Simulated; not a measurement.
Species: the nickel ion Ni3+. Configuration: [Ar] 3d7 (the NIST ground configuration).

Method: non-relativistic Kohn-Sham, LDA (Slater exchange, VWN5 correlation), spin-polarised, spherical densities, point nucleus; open shells are filled with parallel spins first; computed with a radial shooting solver on a logarithmic mesh with Libxc functionals.

Energy parts (hartree):
part                       energy
total                 -1503.28767
kinetic                1501.66879
electron-nucleus      -3554.57081
Hartree                 608.84954
exchange-correlation    -59.23519

Orbitals (lengths in bohr, moments of r in powers of bohr):
orbital  occ.  eigenvalue (hartree)      <r>     <r^2>
1s up       1             -299.3433  0.05492  0.004042
1s down     1             -299.3425  0.05492  0.004042
2s up       1             -36.82280   0.2489   0.07305
2s down     1             -36.74954   0.2487   0.07289
2p up       3             -32.36962   0.2170   0.05775
2p down     3             -32.31402   0.2167   0.05758
3s up       1              -5.45593   0.7453    0.6406
3s down     1              -5.32599   0.7479    0.6454
3p up       3              -4.09162   0.7723    0.7017
3p down     3              -3.96427   0.7765    0.7100
3d up       5              -1.80374   0.8834    0.9865
3d down     2              -1.68307   0.9041     1.040

The highest occupied level is 3d down at -45.799 eV. Virial ratio -V/T = 2.00108. Summed over all electrons, <r^2> = 13.03 bohr^2, which gives a Langevin (diamagnetic) susceptibility term of -10.3 x 10^-6 cm^3/mol. The spin density at the nucleus is -0.678 e/bohr^3 (1s -0.072, 2s -1.505, 3s 0.899), a Fermi contact field of -35.5 T. The density falls to 0.001 e/bohr^3 at r = 2.66 bohr. Spin moment in Bohr magnetons: 3. For comparison, the ionisation energy in NIST's Atomic Spectra Database is 54.9 eV (semi-empirical). In exact Kohn-Sham theory the highest level is minus the ionisation energy, but local and semilocal functionals leave it too shallow, through self-interaction and a potential that decays too fast; potentials with the right tail come closer.

Run time: the calculation behind this needed 0.17 s of wall time on one thread (processor not recorded).
